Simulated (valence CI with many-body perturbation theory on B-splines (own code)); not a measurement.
Results of a calculation; reference values are marked as such.
## Mt XXXVI: what each term of the Hamiltonian does

Level of theory: relativistic CI+MBPT: six valence electrons over a frozen Dirac-Fock core [Xe] 4f14, a basis of 7 s, 7 p, 8 d, 6 f, 4 g, 1 h functions for each j, with the one-electron correlation potential Σ1 (screened to all orders), the two-electron term Σ2, the three-electron term Σ3, Breit, model QED; selected single and double excitations, second order for the rest, scaled by the run's own slope (own B-spline code, finite nucleus).

No measured spectrum was set against this ion. As an estimate, large intervals hold to a few tenths of a per cent, small ones and those within an open d or f shell to about a per cent. Not all symmetries were solved, so the list stops early. Among the levels kept, up to 450 cm⁻¹ of a level comes from second order outside the variational space, and about a tenth of that is noise between levels of different J, which matters for small intervals. Only levels of the ground parity were solved; by the run's estimate the other parity begins above the list, which can be wrong where configurations are misplaced.

Each rung adds one term. CI alone is the Dirac-Coulomb CI over the frozen core; QED comes last and gives the full result, which names the levels. Energies are above (5d3/2^4 5d5/2^2) J=4 on the same rung, in cm⁻¹.

Levels are named by their leading jj configuration (3d3/2^4 stands for four electrons in 3d with j = 3/2), which in mixed levels can hold well under half, so a name can repeat and another be missing.

```json
{"Level": "(5d3/2^4 5d5/2^2) J=2", "CI alone": "17972", "Σ1": "+6.7", "Σ2": "+525", "Σ3": "-768", "Breit": "+177", "QED": "+1.5", "Full": "17914"}
{"Level": "(5d3/2^4 5d5/2^2) J=0", "CI alone": "63352", "Σ1": "+49", "Σ2": "+2167", "Σ3": "-1826", "Breit": "+468", "QED": "+11", "Full": "64220"}
{"Level": "(5d3/2^3 5d5/2^3) J=3", "CI alone": "241016", "Σ1": "+2102", "Σ2": "+2836", "Σ3": "+47", "Breit": "-3324", "QED": "+564", "Full": "243240"}
{"Level": "(5d3/2^3 5d5/2^3) J=4", "CI alone": "244917", "Σ1": "+2082", "Σ2": "+2068", "Σ3": "-19", "Breit": "-3419", "QED": "+557", "Full": "246188"}
{"Level": "(5d3/2^3 5d5/2^3) J=1", "CI alone": "252156", "Σ1": "+2099", "Σ2": "+3704", "Σ3": "-531", "Breit": "-3088", "QED": "+564", "Full": "254904"}
{"Level": "(5d3/2^3 5d5/2^3) J=5", "CI alone": "268425", "Σ1": "+2103", "Σ2": "+535", "Σ3": "-585", "Breit": "-3652", "QED": "+559", "Full": "267385"}
```

The middle columns are the shifts that each term adds.

**Question.** How does the ionisation energy move along the ladder, and which term matters most?

**Answer.** CI alone 1191.5, + Σ1 1193.7, + Σ2 1196.7, + Σ3 1196.6, + Breit 1196.1, + QED 1196.1 eV. The largest step is Σ2, 2.9 eV. NIST lists 1195 ± 5 eV (theoretical).

Cost: the calculation behind this needed 45 min on one thread of Intel Xeon at 2.3 GHz. The host was shared with other jobs, which can slow a run.
